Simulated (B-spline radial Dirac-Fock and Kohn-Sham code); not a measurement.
## Atomic francium: differential elastic cross section for electrons at 8.09 keV

Model: relativistic (Dirac) partial waves in the static field of the Dirac-Fock atom with Furness-McCarthy exchange, without polarisation or absorption potentials. Program: a radial atomic solver.

```
θ (°)  dσ/dΩ (a₀²/sr)  Sherman function
    0             773             0.000
   10            4.26            -0.001
   20           0.570             0.008
   30           0.178             0.013
   40          0.0828            -0.022
   50          0.0477            -0.065
   60          0.0319            -0.043
   70          0.0226             0.053
   80          0.0160             0.173
   90          0.0111             0.245
  100         0.00795             0.173
  110         0.00698            -0.076
  120         0.00827            -0.280
  130          0.0115            -0.306
  140          0.0162            -0.246
  150          0.0213            -0.174
  160          0.0259            -0.109
  170          0.0290            -0.052
  180          0.0301             0.000
```

Problem. What integrated cross sections go with this distribution?

Solution. The total elastic cross section is 4.68 a₀², the first transport cross section 0.246 a₀² and the second, weighted with (3/2) sin²θ, 0.353 a₀². The mean deflection is ⟨1 − cos θ⟩ = 0.0526, and 1.7 % of the collisions scatter beyond 90°.

On this grid of angles the cross section has a minimum near 110°.

Values without a named source are computed, but for edge energies of neutral atoms, which are taken from tables.
